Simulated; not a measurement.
Kinetic energies: the exact non-interacting value of the Kohn-Sham orbitals and orbital-free approximations, as 100 (|E| - |E exact|)/|E exact|, negative where the magnitude is too small. Species: Ar [Ar]; Cl2+ [Ne] 3s2 3p3; P [Ne] 3s2 3p3. All-electron calculation, non-relativistic Kohn-Sham, exchange-only B88, spin-polarised, spherical densities, point nucleus. Program: a radial shooting solver on a logarithmic mesh with Libxc functionals. Every spin shell is full or empty, so the densities are truly spherical. Functionals are evaluated on that one density, not self-consistently.

| functional | Ar | Cl2+ | P |
|---|---|---|---|
| exact (hartree) | 526.800 | 458.212 | 340.711 |
| Thomas-Fermi | -7.06 | -7.18 | -7.38 |
| von Weizsacker | -41.58 | -40.15 | -38.10 |
| TF + vW | +51.36 | +52.67 | +54.52 |
| TF + vW/9 | -0.57 | -0.53 | -0.50 |
| TF + vW/5 | +4.63 | +4.79 | +5.00 |
| LC94 | +0.15 | +0.17 | +0.18 |
| APBEK | +0.28 | +0.30 | +0.31 |
| revAPBEK | +0.61 | +0.65 | +0.69 |
| Perdew 92 | -0.55 | -0.51 | -0.49 |
| Thakkar | -0.10 | -0.06 | -0.01 |
| Pearson | -1.42 | -1.50 | -1.60 |
| DePristo-Kress | +0.08 | +0.08 | +0.06 |
| Ernzerhof | 0.00 | +0.08 | +0.15 |

Timing: 3 timed runs behind this took 0.17 to 0.19 s of wall time each, on one thread (processor not recorded).
